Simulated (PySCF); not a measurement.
**[La(MeCN)]3+ at several levels of theory**

Computed with PySCF 2.14.0 (density fitting, no spin-orbit coupling) at the geometry relaxed with PBE0:

```xyz
7
[La(MeCN)]3+ (singlet)
La    0.0000    0.0000   -0.5977
N     0.0000    0.0000    1.6780
C     0.0000    0.0000    2.8633
C    -0.0001    0.0000    4.2679
H    -1.0479    0.0000    4.6470
H     0.5238   -0.9075    4.6470
H     0.5239    0.9074    4.6470
```

```json
{"level": "PBE0", "basis": "La lcecp-1-SVP with ECP46, N def2-SVP, C def2-SVP, H def2-SVP", "state": "singlet", "HOMO (eV)": "-23.70", "gap (eV)": "5.60", "charge on La1 (e)": "2.43", "population of f-type functions on La1 (polarisation alone where 4f lies in the core)": "0.03", "dipole about the centre of mass (D)": "3.73", "largest force component (eV/Å)": "0.01"}
{"level": "BP86", "basis": "the same", "state": "singlet", "HOMO (eV)": "-22.59", "gap (eV)": "3.67", "charge on La1 (e)": "2.36", "population of f-type functions on La1 (polarisation alone where 4f lies in the core)": "0.03", "dipole about the centre of mass (D)": "4.54", "largest force component (eV/Å)": "1.58"}
{"level": "PBE0", "basis": "La lcecp-1-TZVP with ECP46, N def2-TZVP, C def2-TZVP, H def2-TZVP", "state": "singlet", "HOMO (eV)": "-23.66", "gap (eV)": "5.64", "charge on La1 (e)": "2.50", "population of f-type functions on La1 (polarisation alone where 4f lies in the core)": "0.04", "dipole about the centre of mass (D)": "3.81", "largest force component (eV/Å)": "0.78"}
```

In the lcecp rows the 4f levels are missing from HOMO and gap, and the state counts the valence alone.

Charges are Mulliken's, which hang on the basis. The relaxation used the grid (50, 194), these runs (75, 302) or, all-electron (x2c bases, spin-free X2C Hamiltonian), (99, 590).

What does BLYP with La lcecp-1-SVP with ECP46, N def2-SVP, C def2-SVP, H def2-SVP give here?

state singlet, HOMO (eV) -22.35, gap (eV) 3.43, charge on La1 (e) 2.34, population of f-type functions on La1 (polarisation alone where 4f lies in the core) 0.03, dipole about the centre of mass (D) 4.52, largest force component (eV/Å) 1.38. Time: 4.6 s on 2 threads of AMD EPYC 7R43 64-Core Processor (Zen 3) (shared host), from an already converged density.

In the first row's basis the gap widens with exact exchange: 3.4 to 3.7 eV for BLYP, BP86 (none); 5.6 eV for PBE0 (a fixed share).
